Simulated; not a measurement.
Hs+, configuration [Rn] 5f14 6d6 7s1 (not the ground configuration). All-electron calculation, scalar-relativistic Kohn-Sham, PBEsol, spin-unpolarised, spherical densities, finite nucleus; Fermi nuclear charge, rms radius 5.97 fm (estimated from 0.836 A^(1/3) + 0.57 fm). Program: a radial shooting solver on a logarithmic mesh with Libxc functionals.

Normalised radial functions P(r) = r R(r), r in bohr:

```
   r/bohr * 5p, o 6s (the largest magnitude, 1.61, reaches the edge; | marks zero, & curves that meet)
 0.002579                             |* o
 0.003524                             |* o
 0.004814                             | *o
 0.006576                             | o*
 0.008913                             |o  *
  0.01218                            o|     *
  0.01663                           o |       *
  0.02273                         o   |        *
  0.03105                         o   |      *
  0.04241                           o |  *
  0.05794                        *    |  o
  0.07916                  *          |     o
   0.1081                    *        |  o
   0.1466                         o   |  *
   0.2002                     o       |               *
   0.2735                             o         *
   0.3737                *            |          o
   0.5105  *                          |     o
   0.6975        *        o           |
   0.9529         o           *       |
    1.302               o           * |
    1.778                        o    *
     2.41                            o*
    3.293                             &
    4.498                             &
    6.146                             &
    8.396                             &
```

5p: eigenvalue -417.50 eV, 3 radial nodes at r = 0.0480, 0.137, 0.317 bohr, <r> = 0.560 bohr, 90 % of the charge inside 0.793 bohr. 6s: eigenvalue -112.93 eV, 5 radial nodes at r = 0.0111, 0.0480, 0.125, 0.271, 0.567 bohr, <r> = 1.03 bohr, 90 % of the charge inside 1.45 bohr.

Time and hardware: the run behind this took 0.21 s of wall time on one thread (processor not recorded).
